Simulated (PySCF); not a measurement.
CH₂BNO₃, singlet, geometry from GFN2-xTB.

Here is a job for PySCF.
```python
from pyscf import gto, scf, dft
from pyscf.prop import polarizability

mol = gto.M(
    atom='''
B     0.88220237    0.46070723    0.14584955
N    -0.26367344   -0.42372177    0.10089282
C    -1.35831183   -0.78155806   -0.18808291
O    -2.40626682   -1.20897520   -0.42187718
O     0.87091585    1.65742213   -0.46350945
H     0.07543134    1.90567153   -0.93027289
O     1.98108421    0.07970981    0.80986509
H     1.94327600   -0.77906088    1.22744523
''',
    basis='6-31g',
    verbose=4,
)

mf = dft.RKS(mol)
mf.xc = 'pbe0'
mf.kernel()
alpha = mf.Polarizability().polarizability()[2, 2]
print('alpha_zz =', alpha)
```

What is the computed polarisability along z (PBE0/6-31G, polarisability (PySCF))?

19.8 bohr³

What Mulliken (on the basis functions themselves) charges in atom order does PBE0/6-31G, polarisability give?

B1 0.75, N2 -0.46, C3 0.43, O4 -0.33, O5 -0.59, H6 0.40, O7 -0.59, H8 0.40

Predict the HOMO energy from PBE0/6-31G, polarisability.

-8.81 eV

Estimate the nuclear repulsion energy that PBE0/6-31G, polarisability returns for this input.

199.4672 Eh

Estimate the HOMO-LUMO gap that PBE0/6-31G, polarisability returns for this input.

8.95 eV

What dipole moment does PBE0/6-31G, polarisability give?

0.96 D
